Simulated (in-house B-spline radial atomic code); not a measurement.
## Neutral plutonium: [Rn] 5f6 7s2

Method: Dirac-Kohn-Sham PBE0, spherical fractional occupations, exact exchange averaged over the configuration, Fermi nucleus of rms radius 5.8948 fm. Calculated with a B-spline radial code for spherical atoms.

Z_r = [3n² - l(l+1)]/(2<r>); Z_e = n√(-2ε); the last column is Slater's effective charge. Values are occupation-weighted means over j. An effective charge above Z reflects the relativistic contraction of the inner shells.

```json
{"shell": "1s", "electrons": "2", "ε (eV)": "-122070", "<r> (bohr)": "0.01323", "Z_r": "113.39", "Z_e": "94.72", "Slater": "93.70"}
{"shell": "2s", "electrons": "2", "ε (eV)": "-23034", "<r> (bohr)": "0.05469", "Z_r": "109.70", "Z_e": "82.29", "Slater": "89.85"}
{"shell": "2p", "electrons": "6", "ε (eV)": "-19400", "<r> (bohr)": "0.05114", "Z_r": "97.77", "Z_e": "75.52", "Slater": "89.85"}
{"shell": "3s", "electrons": "2", "ε (eV)": "-5875.6", "<r> (bohr)": "0.1425", "Z_r": "94.75", "Z_e": "62.34", "Slater": "82.75"}
{"shell": "3p", "electrons": "6", "ε (eV)": "-4850.2", "<r> (bohr)": "0.1462", "Z_r": "85.49", "Z_e": "56.64", "Slater": "82.75"}
{"shell": "3d", "electrons": "10", "ε (eV)": "-3819.9", "<r> (bohr)": "0.1347", "Z_r": "77.96", "Z_e": "50.27", "Slater": "72.85"}
{"shell": "4s", "electrons": "2", "ε (eV)": "-1526.3", "<r> (bohr)": "0.3091", "Z_r": "77.64", "Z_e": "42.37", "Slater": "66.25"}
{"shell": "4p", "electrons": "6", "ε (eV)": "-1184.8", "<r> (bohr)": "0.3314", "Z_r": "69.40", "Z_e": "37.33", "Slater": "66.25"}
{"shell": "4d", "electrons": "10", "ε (eV)": "-801.86", "<r> (bohr)": "0.3461", "Z_r": "60.68", "Z_e": "30.71", "Slater": "54.85"}
{"shell": "4f", "electrons": "14", "ε (eV)": "-424.03", "<r> (bohr)": "0.3408", "Z_r": "52.82", "Z_e": "22.33", "Slater": "43.45"}
{"shell": "5s", "electrons": "2", "ε (eV)": "-344.2", "<r> (bohr)": "0.6413", "Z_r": "58.47", "Z_e": "25.15", "Slater": "36.35"}
{"shell": "5p", "electrons": "6", "ε (eV)": "-235.29", "<r> (bohr)": "0.7177", "Z_r": "50.86", "Z_e": "20.79", "Slater": "36.35"}
{"shell": "5d", "electrons": "10", "ε (eV)": "-109.75", "<r> (bohr)": "0.8458", "Z_r": "40.79", "Z_e": "14.20", "Slater": "22.85"}
{"shell": "6s", "electrons": "2", "ε (eV)": "-51.547", "<r> (bohr)": "1.426", "Z_r": "37.86", "Z_e": "11.68", "Slater": "11.15"}
{"shell": "6p", "electrons": "6", "ε (eV)": "-25.016", "<r> (bohr)": "1.77", "Z_r": "29.95", "Z_e": "8.14", "Slater": "11.15"}
{"shell": "7s", "electrons": "2", "ε (eV)": "-4.3454", "<r> (bohr)": "4.184", "Z_r": "17.57", "Z_e": "3.96", "Slater": "2.85"}
{"shell": "5f", "electrons": "6", "ε (eV)": "-3.4566", "<r> (bohr)": "1.429", "Z_r": "22.04", "Z_e": "2.52", "Slater": "14.25"}
```

The least bound orbital is 5f7/2 at -3.022 eV, while the most diffuse is 7s1/2 (<r> = 4.184 bohr against 1.457 bohr): energy order and size order differ.

Spin-orbit splittings of the orbital energies (j = l + 1/2 above j = l - 1/2 when positive): 2p 4262 eV, 3p 990.1 eV, 3d 198.1 eV, 4p 261.7 eV, 4d 47.91 eV, 4f 12.68 eV, 5p 63.42 eV, 5d 9.508 eV, 6p 10.14 eV, 5f 1.015 eV.

For the 1s electron the small component carries 13.4 % of the norm, the zero-frequency Breit interaction raises the level by 551.2 eV, self-energy by 382.5 eV, and vacuum polarisation lowers it by 98.4 eV.

The run behind this needed 2.9 s of wall time on one thread (processor not recorded).
